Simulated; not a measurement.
No4+, configuration [Rn] 5f12 (the NIST ground configuration). Method: scalar-relativistic Kohn-Sham, SCAN, spin-polarised, spherical densities, finite nucleus; open shells are filled with parallel spins first (spin-orbit coupling, left out, can overturn this in heavy ions); meta-GGA in the generalised Kohn-Sham scheme; Fermi nuclear charge, rms radius 5.9 fm (estimated from 0.836 A^(1/3) + 0.57 fm); computed with a radial shooting solver on a logarithmic mesh with Libxc functionals.

Unscreened Slater integrals over Kohn-Sham orbitals (cm^-1). They are taken over the spin-up orbitals.

\begin{tabular}{lr}
integral & value \\ \hline
F0(5f,5f) & 205330 \\
F2(5f,5f) & 102750 \\
F4(5f,5f) & 67476 \\
F6(5f,5f) & 49704 \\
F0(5f,6p) & 154770 \\
F2(5f,6p) & 65893 \\
G2(5f,6p) & 39119 \\
G4(5f,6p) & 29553 \\
F0(5f,6s) & 180140 \\
G3(5f,6s) & 53072 \\
F0(6p,6p) & 134620 \\
F2(6p,6p) & 74360 \\
F0(6p,6s) & 147220 \\
G1(6p,6s) & 90288 \\
F0(6s,6s) & 166470 \\
\end{tabular}

Derived for the open shells (J is the average intra-shell exchange parameter used in DFT+U). 5f: F4/F2 = 0.657, F6/F2 = 0.484, J = (286 F2 + 195 F4 + 250 F6)/6435 = 8542 cm^-1.

The run behind this took 0.28 s on one thread (processor not recorded).
